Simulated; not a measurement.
The numbers below are computed, except where a source is named.
All-electron atom: Lr4.25+ in [Hg] 5f14 6p(up 2.5, down 2.25) (fractional occupations, a model configuration). Level of theory: scalar-relativistic Kohn-Sham, SCAN, spin-polarised, spherical densities, finite nucleus; meta-GGA in the generalised Kohn-Sham scheme; Fermi nuclear charge, rms radius 5.95 fm (estimated from 0.836 A^(1/3) + 0.57 fm) (a radial shooting solver on a logarithmic mesh with Libxc functionals).

Normalised radial functions P(r) = r R(r), r in bohr:

r          6s down    6p up
0.0004878   0.0665   0.0012
0.0006506   0.0790   0.0018
0.0008748   0.0935   0.0029
0.001167    0.1087   0.0046
0.001556    0.1245   0.0071
0.002092    0.1398   0.0112
0.00279     0.1517   0.0173
0.003722    0.1572   0.0265
0.005004    0.1513   0.0406
0.006674    0.1283   0.0601
0.008901    0.0825   0.0866
0.01187     0.0111   0.1196
0.01596    -0.0837   0.1559
0.02129    -0.1758   0.1826
0.02839    -0.2273   0.1811
0.03818    -0.1839   0.1241
0.05092    -0.0206   0.0012
0.06791     0.2039  -0.1576
0.0913      0.3184  -0.2539
0.1218      0.1369  -0.1567
0.1624     -0.2574   0.1274
0.2184     -0.4285   0.3491
0.2913     -0.0286   0.1781
0.3885      0.5452  -0.2940
0.5223      0.4635  -0.5042
0.6966     -0.3374  -0.0814
0.9291     -1.0321   0.6156
1.249      -1.0398   0.9863
1.666      -0.6027   0.8341
2.222      -0.2115   0.4426
2.988      -0.0380   0.1360
3.985      -0.0033   0.0231

6s down: eigenvalue -114.79 eV, 5 radial nodes at r = 0.0123, 0.0523, 0.135, 0.295, 0.625 bohr, <r> = 1.17 bohr, 90 % of the charge inside 1.66 bohr. 6p up: eigenvalue -73.436 eV, 4 radial nodes at r = 0.0510, 0.144, 0.327, 0.721 bohr, <r> = 1.45 bohr, 90 % of the charge inside 2.08 bohr.

Cost: the calculation behind this needed 0.57 s on one thread (processor not recorded).
